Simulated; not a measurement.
Reactions of AsH7SSi2, SMILES `[SiH3]S[AsH][SiH3]`.

Calculated with an electronic-structure code (gas phase, PBE0-D4/def2-TZVP geometries, no zero-point term in ΔE). CCSD(T)/CBS is the MP2 limit (def2-TZVPP, def2-QZVPP) plus CCSD(T) − MP2 in def2-TZVPP, frozen cores. This one scheme is used for every species, atoms too. DFT in def2-TZVPP. No spin–orbit coupling; open shells (•) take unrestricted orbitals. Spin–orbit coupling would lower the free atoms: a little for S, Si. For As outer-core shells are correlated without core-valence functions, so the limit isn't a true one: a few kJ/mol of doubt a bond, and 10 to 20 or more in all where bonds break to atoms. Scalar relativity is left out up to krypton. Each species was taken in one conformer, which may not be the lowest.

```json
{"reaction": "`[SiH3]S[AsH][SiH3]` + CH₃OH → `O[AsH][SiH3]` + `CS[SiH3]`", "PBE0-D4 (kJ/mol)": "25", "r2SCAN-D4 (kJ/mol)": "18", "ωB97M-V (kJ/mol)": "18", "CCSD(T)/CBS(def2) (kJ/mol)": "22"}
{"reaction": "`[SiH3]S[AsH][SiH3]` + `C#C[SiH3]` → `[SiH3][AsH2]` + `C#C[SiH2]S[SiH3]`", "PBE0-D4 (kJ/mol)": "-45", "r2SCAN-D4 (kJ/mol)": "-47", "ωB97M-V (kJ/mol)": "-46", "CCSD(T)/CBS(def2) (kJ/mol)": "-44"}
{"reaction": "`[SiH3]S[AsH][SiH3]` + CH₃OH → `CO[AsH][SiH3]` + `[SiH3]S`", "PBE0-D4 (kJ/mol)": "66", "r2SCAN-D4 (kJ/mol)": "57", "ωB97M-V (kJ/mol)": "55", "CCSD(T)/CBS(def2) (kJ/mol)": "61"}
{"reaction": "`[SiH3]S[AsH][SiH3]` + `C[SiH3]` → `[SiH3]C[AsH][SiH3]` + `[SiH3]S`", "PBE0-D4 (kJ/mol)": "59", "r2SCAN-D4 (kJ/mol)": "59", "ωB97M-V (kJ/mol)": "55", "CCSD(T)/CBS(def2) (kJ/mol)": "54"}
{"reaction": "`[SiH3]S[AsH][SiH3]` + NH₃ → `N[AsH][SiH3]` + `[SiH3]S`", "PBE0-D4 (kJ/mol)": "74", "r2SCAN-D4 (kJ/mol)": "71", "ωB97M-V (kJ/mol)": "67", "CCSD(T)/CBS(def2) (kJ/mol)": "73"}
{"reaction": "`[SiH3]S[AsH][SiH3]` + `C#CN` → `C#CN[AsH][SiH3]` + `[SiH3]S`", "PBE0-D4 (kJ/mol)": "68", "r2SCAN-D4 (kJ/mol)": "64", "ωB97M-V (kJ/mol)": "62", "CCSD(T)/CBS(def2) (kJ/mol)": "65"}
{"reaction": "`[SiH3]S[AsH][SiH3]` + H₂ → `[SiH3][AsH2]` + `[SiH3]S`", "PBE0-D4 (kJ/mol)": "4", "r2SCAN-D4 (kJ/mol)": "3", "ωB97M-V (kJ/mol)": "-1", "CCSD(T)/CBS(def2) (kJ/mol)": "3"}
{"reaction": "`[SiH3]S[AsH][SiH3]` → `[SiH3][SiH2][AsH]S`", "PBE0-D4 (kJ/mol)": "44", "r2SCAN-D4 (kJ/mol)": "48", "ωB97M-V (kJ/mol)": "55", "CCSD(T)/CBS(def2) (kJ/mol)": "53"}
{"reaction": "`[SiH3]S[AsH][SiH3]` + H₂O → `O[AsH][SiH3]` + `[SiH3]S`", "PBE0-D4 (kJ/mol)": "70", "r2SCAN-D4 (kJ/mol)": "61", "ωB97M-V (kJ/mol)": "60", "CCSD(T)/CBS(def2) (kJ/mol)": "70"}
{"reaction": "`[SiH3]S[AsH][SiH3]` → As• + 7 H• + S• + 2 Si•", "PBE0-D4 (kJ/mol)": "3047", "r2SCAN-D4 (kJ/mol)": "3085", "ωB97M-V (kJ/mol)": "3088", "CCSD(T)/CBS(def2) (kJ/mol)": "3087"}
```

Largest T1 diagnostic: 0.013, for `C#CN[AsH][SiH3]`.

Wall times of runs on species here (2 to 13 atoms): PBE0-D4/def2-TZVPP single point (18 runs), 0.05 to 8.5 s each on 2 to 4 threads; B97M-V/def2-TZVPP single point (14 runs), 0.15 to 16 s each on 2 to 4 threads; wB97M-V/def2-TZVPP single point (18 runs), 0.15 to 29 s each on 2 to 4 threads; CCSD(T)/def2-QZVPP single point (5 runs), 0.15 s to 2.9 min each on 2 threads; CCSD(T)/def2-TZVPP single point (18 runs), 0.1 s to 6.6 min each on 2 to 4 threads, plus one NVIDIA H100 GPU for one of the runs; PBE0-D4/def2-TZVP vibrational analysis (14 runs), 0.15 s to 13 min each on 2 to 4 threads. They ran on various AMD EPYC and Arm Neoverse processors (where recorded). Some hosts and some GPUs were shared with other jobs. The program was a development build.
